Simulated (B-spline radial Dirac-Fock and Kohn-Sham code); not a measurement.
Compton profile of Bk⁷⁶⁺

System: the Bk⁷⁶⁺ ion, [Ar] 3d3.

Input of the calculation (task.json; shells as n, l, electrons):

```json
{"items": [{
  "Z": 97,
  "q": 76,
  "cfg": [[1, 0, 2], [2, 0, 2], [2, 1, 6], [3, 0, 2], [3, 1, 6], [3, 2, 3]],
  "A": 247,
  "rrms": 5.8153,
  "do": ["scatter"],
  "s": [0.0, 0.05, 0.1, 0.15, 0.2, 0.25, 0.3, 0.35, 0.4, 0.45, 0.5, 0.6, 0.7, 0.8, 0.9, 1.0, 1.1, 1.2, 1.4, 1.6, 1.8, 2.0, 2.5, 3.0, 3.5, 4.0, 5.0, 6.0],
  "pz": [0, 0.1, 0.14, 0.2, 0.29, 0.41, 0.58, 0.82, 1.2, 1.7, 2.4, 3.4, 4.8, 6.8, 9.7, 14.0, 20.0, 28.0, 39.0, 56.0, 80.0],
  "hv_scatter": [1000, 2000, 5000, 10000, 17479.3, 100000, 200000, 1000000]
}]}
```

Run with: `python xray_run.py task.json out`

The computed values come from a radial atomic solver: the impulse approximation on Dirac-Fock densities. pz is in atomic units of momentum; subshell profiles are per electron, for a selection of subshells; open shells are spread over both j values by their weights.

```
 pz   J total  J 1s1/2   J 3s1/2   J 3p1/2   J 3d5/2
  0    0.4967  0.00681    0.0503    0.0294    0.0217
1.2    0.4947  0.00681    0.0493    0.0294    0.0217
1.7    0.4927  0.00681    0.0485    0.0294    0.0217
2.4    0.4886  0.00680    0.0467    0.0294    0.0217
3.4    0.4805  0.00680    0.0435    0.0293    0.0217
4.8    0.4644  0.00678    0.0377    0.0289    0.0217
6.8    0.4326  0.00674    0.0283    0.0277    0.0216
9.7    0.3725  0.00667    0.0162    0.0241    0.0210
 14    0.2760  0.00651   0.00646    0.0160    0.0186
 20    0.1749  0.00622   0.00432   0.00617    0.0124
 28    0.1048  0.00571   0.00350   0.00160   0.00532
 39   0.05740  0.00491   0.00114   0.00120   0.00131
 56   0.02475  0.00364  0.000169  0.000789  0.000155
 80  0.009771  0.00223  0.000134  0.000265  1.19e-05
```

J(0) = 0.4967. The 3p3/2 subshell gives the largest part, 26 %.

Mean momentum ⟨p⟩ by subshell (a.u.): 1s1/2 124, 2s1/2 44.3, 2p1/2 57.0, 2p3/2 44.4, 3s1/2 23.0, 3p1/2 27.2, 3p3/2 23.5, 3d3/2 28.0, 3d5/2 26.9.
